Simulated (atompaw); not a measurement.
**Plane-wave convergence, PAW (atompaw) potential for indium**

atompaw 4.2.0.5 input, output lines left out:

```
In 49
GGA-PBE scalarrelativistic loggrid 1500 logderivrange -3 5 201
5 5 4 0 0 0
5 0 1
5 1 2
0 0 0
c
c
c
c
v
c
c
c
v
c
v
2
2.75 2.35 1.85 2.50
y
-0.05
n
y
1.3
n
y
-0.9
n
custom polynom2 7 10 vanderbiltortho besselshape
3 0 vpsmatchnc
2.75
2.75
2.75
2.75
1.90
1.90
```

The pseudo-atom Hamiltonian at the reference potential is diagonalised in spherical Bessel functions j_l(qr) that vanish at 20 bohr, with q² up to the cutoff. All-electron valence levels (Ry): 5s -0.6762, 5p -0.2366, 4d -1.4877.

**Question.** How do the lowest levels (Ry) of each channel move with the cutoff, and are there ghosts?

**Answer.**

```tsv
cutoff (Ry)	s #1	s #2	p #1	p #2	p #3	d #1	f #1	Σ f·Δε (mRy)
8	-0.6783	-0.0369	-0.2342	0.0196	0.1274	-0.3298	0.0991	11585.5
18	-6.8817	-0.6759	-0.2364	0.0192	0.1268	-1.4712	0.0991	165.6
35	-12.3776	-0.6762	-3.1224	-0.2366	0.0192	-1.4873	0.0991	3.4
60	-15.1546	-0.6762	-5.5639	-0.2366	0.0192	-1.4874	0.0991	2.2
100	-15.6733	-0.6762	-6.2012	-0.2366	0.0192	-1.4875	0.0991	1.5
160	-15.7078	-0.6762	-6.2393	-0.2366	0.0192	-1.4876	0.0991	0.4
400	-15.7084	-0.6762	-6.2399	-0.2366	0.0192	-1.4877	0.0991	0.0
```

Result: ghost states, extra bound levels that the all-electron valence spectrum of the same l lacks: s at -213.7 eV, p at -84.9 eV (a true bound ghost makes a file unfit for plane-wave use); 10 mRy is reached at 25 Ry and 1 mRy at 120 Ry.

The atompaw run behind this took 2.9 s of wall time on one thread (processor not recorded).
